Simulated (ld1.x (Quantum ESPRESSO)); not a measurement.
Logarithmic derivatives: Fe (Z = 26), PAW

- Element: iron (Fe)
- Generator: ld1.x (Quantum ESPRESSO) 7.5
- Type: PAW
- Functional: BLYP
- Relativity: scalar-relativistic
- Frozen core: [Ne]
- Valence charge: 16
- Reference configuration: 3s2 3p6 3d7 4s1 4p0
- Partial waves: 3s (bound): rcut 1.55, rcutus 1.65 bohr; 4s (bound): rcut 1.55, rcutus 1.65 bohr; 3p (bound): rcut 1.50, rcutus 1.65 bohr; 4p (bound, empty): rcut 1.50, rcutus 1.65 bohr; 3d (bound): rcut 1.40, rcutus 1.75 bohr; 3d channel at 3 Ry: rcut 1.40, rcutus 1.75 bohr
- Local potential: all-electron potential smoothed inside 1.35 bohr (lloc = -1)
- Core correction: Bessel-smoothed model core inside 1.10 bohr
- Augmentation charge: BESSEL, radius 1.00 bohr

The phase is arctan(r·u′/u) with u = r·R(r), unwrapped; energies in Ry, scanned from -9 to 5 Ry. A pole is an energy at which the radial function vanishes at the test radius. The pseudo phase is shifted by a multiple of π to meet the all-electron one at the reference energy, and phase errors are pseudo minus all-electron; the curves can meet again beyond the range given. Levels narrower than the energy grid can be missing from the lists of poles.

| channel | radius (bohr) | reference energy (Ry) | poles, all-electron | poles, pseudo | unbroken range about the reference energy with phases within 0.05 rad | phase error 1 Ry above the reference energy (rad) |
| --- | --- | --- | --- | --- | --- | --- |
| s | 1.89 | -0.31 | -6.44 | -6.44 | the whole range | +0.001 |
| p | 1.89 | -0.06 | -3.87 | -3.88, 3.73 | below 1.1 | -0.025 |
| d | 1.89 | -0.28 | 0.32 | 0.32 | the whole range | -0.001 |

The ghost test of this file was not conclusive. Its overlap operator is not positive definite in a basis up to 400 Ry (lowest eigenvalue s -0.06, p -0.06), so the file is unfit for use: the generalised eigenproblem breaks down once the basis is large enough, and its test numbers describe a broken file.

Phases in the d channel:

```json
{"E (Ry)": "-9.00", "all-electron": "1.397", "pseudo": "1.397"}
{"E (Ry)": "-8.52", "all-electron": "1.393", "pseudo": "1.393"}
{"E (Ry)": "-8.04", "all-electron": "1.387", "pseudo": "1.387"}
{"E (Ry)": "-7.56", "all-electron": "1.382", "pseudo": "1.382"}
{"E (Ry)": "-7.08", "all-electron": "1.376", "pseudo": "1.376"}
{"E (Ry)": "-6.60", "all-electron": "1.369", "pseudo": "1.369"}
{"E (Ry)": "-6.12", "all-electron": "1.361", "pseudo": "1.361"}
{"E (Ry)": "-5.64", "all-electron": "1.353", "pseudo": "1.353"}
{"E (Ry)": "-5.16", "all-electron": "1.343", "pseudo": "1.343"}
{"E (Ry)": "-4.68", "all-electron": "1.332", "pseudo": "1.331"}
{"E (Ry)": "-4.20", "all-electron": "1.318", "pseudo": "1.318"}
{"E (Ry)": "-3.72", "all-electron": "1.302", "pseudo": "1.302"}
{"E (Ry)": "-3.24", "all-electron": "1.282", "pseudo": "1.281"}
{"E (Ry)": "-2.76", "all-electron": "1.256", "pseudo": "1.255"}
{"E (Ry)": "-2.28", "all-electron": "1.219", "pseudo": "1.218"}
{"E (Ry)": "-1.80", "all-electron": "1.163", "pseudo": "1.162"}
{"E (Ry)": "-1.32", "all-electron": "1.057", "pseudo": "1.056"}
{"E (Ry)": "-0.84", "all-electron": "0.762", "pseudo": "0.760"}
{"E (Ry)": "-0.36", "all-electron": "-0.614", "pseudo": "-0.615"}
{"E (Ry)": "0.12", "all-electron": "-1.464", "pseudo": "-1.464"}
{"E (Ry)": "0.60", "all-electron": "-1.668", "pseudo": "-1.669"}
{"E (Ry)": "1.08", "all-electron": "-1.772", "pseudo": "-1.773"}
{"E (Ry)": "1.56", "all-electron": "-1.855", "pseudo": "-1.856"}
{"E (Ry)": "2.04", "all-electron": "-1.942", "pseudo": "-1.943"}
{"E (Ry)": "2.52", "all-electron": "-2.053", "pseudo": "-2.054"}
{"E (Ry)": "3.00", "all-electron": "-2.219", "pseudo": "-2.219"}
{"E (Ry)": "3.48", "all-electron": "-2.500", "pseudo": "-2.502"}
{"E (Ry)": "3.96", "all-electron": "-2.990", "pseudo": "-3.001"}
{"E (Ry)": "4.44", "all-electron": "-3.595", "pseudo": "-3.621"}
{"E (Ry)": "4.92", "all-electron": "-4.019", "pseudo": "-4.050"}
```

Run time: the run behind this took 1.6 s on one thread (processor not recorded).
